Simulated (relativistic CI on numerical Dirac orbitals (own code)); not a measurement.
Method of calculation: Dirac-Coulomb-Breit CI, KLI orbitals optimised for each configuration, QED by a radiative potential, unscaled Slater integrals (own radial code, finite nucleus).

CI space (outside the closed core 1s2): 2s²2p³, 2s2p⁴, 2p⁵, 2s²2p²3s, 2s²2p²3p, 2s²2p²3d, 2p⁴3s, 2s2p³3s, 2p⁴3p, 2s²2p²4s, 2p⁴3d, 2s2p³3p, 2s²2p²4p, 2s²2p3s², 2s²2p²4d, 2s²2p²4f, 2s2p³3d, 2s²2p3s3p, 2s²2p3s3d, 2s²2p²5s, 2s²2p²5p, 2s²2p3p², 2s²2p²5d, 2s²2p²5f, 2s²2p²5g, 2s²2p3p3d, 2s²2p3d², 2s2p²3s², 2s2p³4s, 2s2p²3s3p, 2s2p³4p, 2s2p³4d, 2s2p³4f, 2s2p²3s3d, 2s2p²3p², 2s2p²3p3d. Levels of other configurations are missing.

At this charge energies of transitions that change n are usually good to better than 1 %, and those within a shell (Δn = 0) to a few per cent.

Outline of the computed level scheme of Fl CVIII. Lowest level of each configuration: 2s²2p³ ²P°3/2 at 0.0 eV; 2s2p⁴ ⁴P5/2 at 12953.7 eV; 2s²2p²3s ⁴P1/2 at 19490.7 eV; 2s²2p²3p ²P°1/2 at 19677.8 eV; 2s²2p²3d ²D3/2 at 23463.8 eV; 2p⁵ ²P°3/2 at 26273.6 eV; 2s²2p²4s ⁴P1/2 at 30077.7 eV; 2s²2p²4p ²P°1/2 at 30151.6 eV; 2s²2p²4d ²D3/2 at 31696.5 eV.

Some strong electric-dipole decays among the lowest 31 levels: 2s²2p²3d ²D5/2 → 2s²2p³ ²P°3/2 (8.9e+15 s⁻¹); 2s²2p²4d ²D5/2 → 2s²2p³ ²P°3/2 (2.8e+15 s⁻¹); 2s²2p²3s ⁴P1/2 → 2s²2p³ ²P°3/2 (2.4e+15 s⁻¹); 2s2p⁴ ²P3/2 → 2s²2p³ ²P°3/2 (2.4e+15 s⁻¹); 2p⁵ ²P°3/2 → 2s2p⁴ ²P3/2 (2.3e+15 s⁻¹); 2s²2p²3s ²P1/2 → 2s²2p³ ⁴S°3/2 (2.0e+15 s⁻¹); 2s2p⁴ ²P1/2 → 2s²2p³ ⁴S°3/2 (2.0e+15 s⁻¹); 2s2p⁴ ²D3/2 → 2s²2p³ ²D°5/2 (1.9e+15 s⁻¹).

LS names give the leading component of a level, which can be under half, so a name can repeat, a term be missing and a line seem to break the LS rules.

Cost: the calculation behind this took 4.1 s on one thread (processor not recorded).
